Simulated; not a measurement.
All-electron atom: Fr37+ in [Kr] 4d10 4f4.

Calculated with a radial shooting solver on a logarithmic mesh with Libxc functionals: Dirac Kohn-Sham, exchange-only PBE, spin-unpolarised, spherical densities, finite nucleus; open shells fill j = l - 1/2 first; Fermi nuclear charge, rms radius 5.6951 fm.

Energy parts (hartree):
| part | energy |
|---|---|
| total | -23546.0802 |
| kinetic | 28171.9101 |
| electron-nucleus | -57415.9590 |
| Hartree | 6068.7924 |
| exchange | -370.8237 |

Orbitals (lengths in bohr, moments of r in powers of bohr; r(90%) holds 90 % of the orbital's charge):
1s1/2: occ. 2; eigenvalue (hartree) -3768.568; r(90%) 0.0273
2s1/2: occ. 2; eigenvalue (hartree) -732.1215; r(90%) 0.0969
2p1/2: occ. 2; eigenvalue (hartree) -707.0859; r(90%) 0.0843
2p3/2: occ. 4; eigenvalue (hartree) -600.1817; r(90%) 0.0969
3s1/2: occ. 2; eigenvalue (hartree) -219.9906; r(90%) 0.235
3p1/2: occ. 2; eigenvalue (hartree) -208.6227; r(90%) 0.226
3p3/2: occ. 4; eigenvalue (hartree) -184.1371; r(90%) 0.250
3d3/2: occ. 4; eigenvalue (hartree) -165.7184; r(90%) 0.224
3d5/2: occ. 6; eigenvalue (hartree) -160.6111; r(90%) 0.231
4s1/2: occ. 2; eigenvalue (hartree) -88.69986; r(90%) 0.476
4p1/2: occ. 2; eigenvalue (hartree) -83.64062; r(90%) 0.478
4p3/2: occ. 4; eigenvalue (hartree) -76.57315; r(90%) 0.517
4d3/2: occ. 4; eigenvalue (hartree) -68.44698; r(90%) 0.515
4d5/2: occ. 6; eigenvalue (hartree) -67.03445; r(90%) 0.526
4f5/2: occ. 4; eigenvalue (hartree) -56.90506; r(90%) 0.503
4f7/2: occ. 0; eigenvalue (hartree) -56.50475; r(90%) 0.507
5s1/2: occ. 0; eigenvalue (hartree) -46.89842; r(90%) 0.844
5p1/2: occ. 0; eigenvalue (hartree) -44.59633; r(90%) 0.858
5p3/2: occ. 0; eigenvalue (hartree) -41.95359; r(90%) 0.910

The highest occupied level is 4f5/2 at -1548.5 eV. Summed over all electrons, <r^2> = 3.586 bohr^2, which gives a Langevin (diamagnetic) susceptibility term of -2.84 x 10^-6 cm^3/mol. The density falls to 0.001 e/bohr^3 at r = 1.04 bohr. For comparison, the ionisation energy in NIST's Atomic Spectra Database is 1600 eV (theoretical). In exact Kohn-Sham theory the highest level is minus the ionisation energy, but local and semilocal functionals leave it too shallow, through self-interaction and a potential that decays too fast; potentials with the right tail come closer. The electron density at the nucleus is 4.082e+06 e/bohr^3.

Beside tabulated values, note that spin-unpolarised runs miss the spin-polarisation part of the exchange energy of open shells.

Time and hardware: the calculation behind this took 0.13 s on one thread (processor not recorded).
